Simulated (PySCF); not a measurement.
Spectrum to structure. Method: TDDFT PBE0/def2-SVPD, vertical, gas phase, core orbitals frozen in the response in PySCF. Geometries: GFN2-xTB, one conformer each.

| state | E (eV) | λ (nm) | f |
| --- | --- | --- | --- |
| S1 | 4.17 | 297.2 | 0.0004 |
| S2 | 5.19 | 238.9 | 0.561 |
| S3 | 5.69 | 217.7 | 0.0090 |
| S4 | 5.79 | 214.2 | 0.0014 |
| S5 | 6.23 | 199.2 | 0.0020 |
| S6 | 6.78 | 182.7 | 0.013 |

Triplets computed (Tamm–Dancoff): 2.67, 3.84 eV.

Orbital energies (eV): HOMO-3 -9.78, HOMO-2 -8.40, HOMO-1 -7.41, HOMO -6.79, LUMO -1.51, LUMO+1 0.52, LUMO+2 0.68.

Question: Which candidate is it? All have the formula C6H8O.
A. `C=C(C#CC)CO`
B. `C=C=C=C(C)CO`
C. `C=C1C=C1OCC`
D. `O=C/C=C\C1CC1`
E. `CCc1ccco1`

Answer: B. Its S1 lies at 4.17 eV; the nearest of the others has S1 at 3.46 eV. S1 is HOMO-1→LUMO (97%). Löwdin shares by element: HOMO carbon 81% or more (atoms not listed hold the other 19%); LUMO carbon 79% or more (atoms not listed hold the other 21%). At the same level the other candidates give, for their lowest levels:
- `O=C/C=C\C1CC1`: 3.46 eV (f 0.001); 5.06 eV (f 0.402); 6.01 eV (f 0.001); 6.97 eV (f 0.011); 6.97 eV (f 0.026); T1 2.96 eV; HOMO -7.21, LUMO -1.83 eV
- `CCc1ccco1`: 5.95 eV (f 0.168); 6.19 eV (f 0.102); 6.66 eV (f 0.017); 6.84 eV (f 0.011); 7.00 eV (f 0.002); T1 3.95 eV; HOMO -6.30, LUMO 0.34 eV
- `C=C1C=C1OCC`: 4.92 eV (f 0.045); 5.20 eV (f 0.002); 5.95 eV (f 0.002); 6.17 eV (f 0.017); 6.47 eV (f 0.015); T1 3.60 eV; HOMO -5.67, LUMO 0.25 eV
- `C=C(C#CC)CO`: 5.29 eV (f 0.002); 5.62 eV (f 0.289); 6.16 eV (f 0.006); 6.39 eV (f 0.012); 6.42 eV (f 0.010); T1 3.49 eV; HOMO -6.80, LUMO -0.63 eV

Shape of the structure used: `[CH2:1]=[C:2]=[C:3]=[C:4]([CH3:5])[CH2:6][OH:7]`: C3–C4–C6–O7 111°, H–O7–C6–C4 -61°.

Timing: 5 timed runs behind this (TDDFT PBE0/def2-SVPD; inputs of 15 atoms) needed 26 to 55 s of wall time each (median 29 s), on one thread of various Arm Neoverse processors. The hosts were shared with other jobs.
